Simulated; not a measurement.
C4H5Si, charge +1, singlet, geometry from GFN2-xTB (a state made from the parent by changing its charge); CASSCF(2,2)/STO-3G.

Here is a job for the program.
Input:
```yaml
crystal:
  periodic: [false, false, false]
  atoms:
    - {symbol: C, position_ang: [0.21868158, -0.91190497, -0.59959890]}
    - {symbol: C, position_ang: [-0.91744958, -1.40979360, -0.29233739]}
    - {symbol: C, position_ang: [-1.35240783, 0.04148814, -0.26958248]}
    - {symbol: C, position_ang: [-0.60199791, 1.03124680, 0.26421350]}
    - {symbol: Si, position_ang: [1.21613904, 0.46086186, 0.36733752]}
    - {symbol: H, position_ang: [-1.55905824, -2.26359073, -0.31471083]}
    - {symbol: H, position_ang: [-2.31037641, 0.19695965, -0.75364808]}
    - {symbol: H, position_ang: [-0.97131874, 2.04765098, 0.24597244]}
    - {symbol: H, position_ang: [2.05801326, 1.23536495, -0.52618502]}
    - {symbol: H, position_ang: [1.67583581, -0.17466907, 1.58967802]}
basis:
  gaussian:
    orbitals: STO-3G
hamiltonian:
  xc: hf
total_charge: 1
magnetization: {spin_polarized: false}
correlation: {active_space: {window: {electrons: 2, orbitals: 2}}}
```

Problem. Write the output that the program gives for this input, abridged.

Solution. 
```
Functional definition: HF
443 factors; integrals over basis functions are off by at most 3.6e-5 eV
mean field evaluation 1: about -11910.9500 eV, gradient 1.6e1 eV
mean field evaluation 2: about -11911.0861 eV, gradient 1.6e1 eV
mean field evaluation 4: about -11912.2027 eV, gradient 2.3e0 eV
mean field evaluation 8: about -11912.2342 eV, gradient 1.0e-4 eV
mean field -11912.23338066 eV, -437.7665023376 hartree, gradient 2.0e-6 eV, S^2 0.000000; 0 other end points of the search recorded, 0 dependent functions left out
reference -11912.23338066 eV, -437.7665023376 hartree; 21, 21 occupied and 13, 13 virtual orbitals, 443 factors
state -11913.31347172 eV, -437.8061949518 hartree
Total energy: -11913.31347172 eV, -437.8061949518 hartree
```
